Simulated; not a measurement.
Eight cases of atomisation energy with Al to Br (electronic energies, kcal/mol), geometries: B3LYP-D3(BJ)/def2-TZVP. Functionals by the program in def2-TZVPD; columns hold the difference against the high level (AFQMC by cisd_afqmc): A = CCSD(T)/CBS(cc-pV(T+d)Z,cc-pV(Q+d)Z) + [CCSDT(Q) - CCSD(T)]/cc-pV(D+d)Z + core + X2C; B = CCSD(T)/CBS(cc-pVQZ,cc-pV5Z) + [CCSDT(Q) - CCSD(T)]/cc-pVTZ; C = CCSD(T)/CBS(cc-pVTZ,cc-pVQZ) + [CCSDT(Q) - CCSD(T)]/cc-pVDZ. The cases were drawn at random from those of this class that have a high level and all functionals, leaving out states under which another spin lies or may lie. Left out are anions, K, Ca, elements past Kr, ionisation of Li, Na and Mg, pi-pi* triplets of linear molecules and other triplets made from a closed-shell parent. Runs that doubt their state, and full CI more than 15 mEh from coupled cluster, are set aside; a case stays where another high level and all functionals remain. AFQMC serves as high level only in triple zeta or larger, with a steady walk, a bar under 0.8 kcal/mol and agreement with other high levels or trials where they ran; where none ran, an unstable determinant or (outside 3d species) a high T1 diagnostic also bars it, so strongly correlated cases are thinned. No case was kept or dropped by the size of a functional's miss. Each difference is the functional minus the high level; affinities count positive where energy is released, gaps as the second state minus the first. Radicals and triplets start from unrestricted determinants; spin-orbit coupling is neglected. Correlated methods leave the cores frozen (noble-gas shells, and filled d and f shells in the p block). Rows without X2C or -DK are non-relativistic. CBS(X,Y): correlation extrapolated as X^-3, Hartree-Fock from the larger set (Q,5: extrapolated as (X+1)exp(-9√X)). A bracket is a step between two methods taken in the basis named. Functionals run without relativity, which enters their misses. 'core' is core correlation in cc-pwCVTZ (1s frozen past Ne), 'X2C' scalar relativity in cc-pVTZ-DK, both at CCSD(T). For partners of very few electrons the exact lower level stands in for a higher one. Spin-orbit terms, left out, reach several kcal/mol for Br and I, and more for heavier atoms.

```json
[
 {"case": "AlOClH4 (SMILES O.[AlH2][Cl])", "level": "A", "value": "505.4", "PBE": "-11.7", "PBE0": "-16.9", "CAM-B3LYP": "-8.3"},
 {"case": "BNH5Cl (SMILES ClB.N)", "level": "A", "value": "627.5", "PBE": "4.1", "PBE0": "-3.7", "CAM-B3LYP": "-0.2"},
 {"case": "H4BOCl (SMILES BCl.O)", "level": "A", "value": "545.9", "PBE": "1.4", "PBE0": "-7.2", "CAM-B3LYP": "-3.8"},
 {"case": "BNH3Br (SMILES NBBr)", "level": "B", "value": "498.8", "PBE": "12.2", "PBE0": "3.1", "CAM-B3LYP": "4.2"},
 {"case": "H3GeNO (SMILES [NH2][Ge][OH])", "level": "B", "value": "484.9", "PBE": "9.8", "PBE0": "-9.0", "CAM-B3LYP": "-0.2"},
 {"case": "H4BSiO (SMILES BO[SiH2], doublet)", "level": "A", "value": "567.0", "PBE": "-0.3", "PBE0": "-6.7", "CAM-B3LYP": "3.7"},
 {"case": "CH4FSi (SMILES FC[SiH2], doublet)", "level": "A", "value": "530.7", "PBE": "5.8", "PBE0": "-2.9", "CAM-B3LYP": "1.5"},
 {"case": "BGeH4F (SMILES F[BH][GeH3])", "level": "C", "value": "520.5", "PBE": "1.8", "PBE0": "-3.7", "CAM-B3LYP": "4.1"}
]
```

Over these rows, PBE: mean +2.9, mean absolute 5.9, median absolute 4.9, largest +12.2; PBE0: mean -5.9, mean absolute 6.7, median absolute 5.2, largest -16.9; CAM-B3LYP: mean +0.1, mean absolute 3.2, median absolute 3.8, largest -8.3 kcal/mol. PBE lies above in 6 and below in 2 of the eight.
